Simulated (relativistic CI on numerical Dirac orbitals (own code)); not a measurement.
**Ts⁹⁺: q coefficients and field-shift factors**

Computed by Dirac-Coulomb-Breit CI, separate exchange-only KLI orbitals for each configuration, derivatives by finite differences, unscaled Slater integrals, QED left out (own radial code, finite nucleus).

CI space (outside the closed core [Rn] 5f14): 6d6 7s2, 6d8, 6d7 7s, 6d6 7s 7p, 6d7 7p, 6d7 7d, 6d6 7s 8s, 6d5 7s2 8s. Levels of other configurations are missing.

With x = (α/α₀)² − 1 an excitation energy changes as ω = ω₀ + qx; K = 2q/ω₀ is the relative enhancement. Terms are leading LS components, so labels can repeat. The field-shift factor is F = δν/δ⟨r²⟩ for the transition from the lowest level.

Lowest level 6d8 3F_4.

```tsv
Level	ω₀ (cm⁻¹)	q (cm⁻¹)	K	F (GHz/fm²)
6d8 1D_2	8279.6	-15540	-3.75	134
6d8 3P_0	31235.6	-8937	-0.572	112
6d8 3F_3	50323.0	38870	1.54	129
6d8 3P_2	58987.7	18290	0.62	310
6d8 3P_1	62964.2	10930	0.347	378
6d8 1G_4	68212.9	25650	0.752	233
6d7 7s 5F_5	96674.7	-446000	-9.23	4040
6d8 3F_2	108454.3	53870	0.993	437
6d7 7s 3F_4	115326.7	-420900	-7.3	3840
6d7 7s 3P_2	119762.3	-408100	-6.81	3730
6d7 7s 3D_3	122333.3	-439600	-7.19	4020
6d7 7s 3D_1	125621.6	-417500	-6.65	3800
6d7 7s 3D_2	132954.6	-426400	-6.41	3930
6d8 1S_0	137820.6	32780	0.476	606
6d7 7s 5F_4	151153.5	-399200	-5.28	4060
6d7 7s 5F_3	154663.7	-402300	-5.2	4150
6d7 7s 3G_5	160914.0	-402800	-5.01	4100
6d7 7s 5P_1	162557.9	-396000	-4.87	4090
6d7 7s 3F_3	168128.1	-394300	-4.69	4040
6d7 7s 5P_2	168385.5	-394200	-4.68	4000
6d7 7s 3H_6	172215.5	-400700	-4.65	4090
6d7 7s 3F_4	172678.8	-387200	-4.48	3980
6d7 7s 3P_1	174986.4	-391800	-4.48	4020
```

At this charge energies of transitions that change n are usually good to better than 1 %, and those within a shell (Δn = 0) to a few per cent. Terms inside the open d or f shell come out 10 to 20 % too wide with unscaled integrals. Levels and lines within the n = 5 or 6 shells can be off by up to 10 % or somewhat more, and those that change n by about 2 %, since core polarisation is missing.
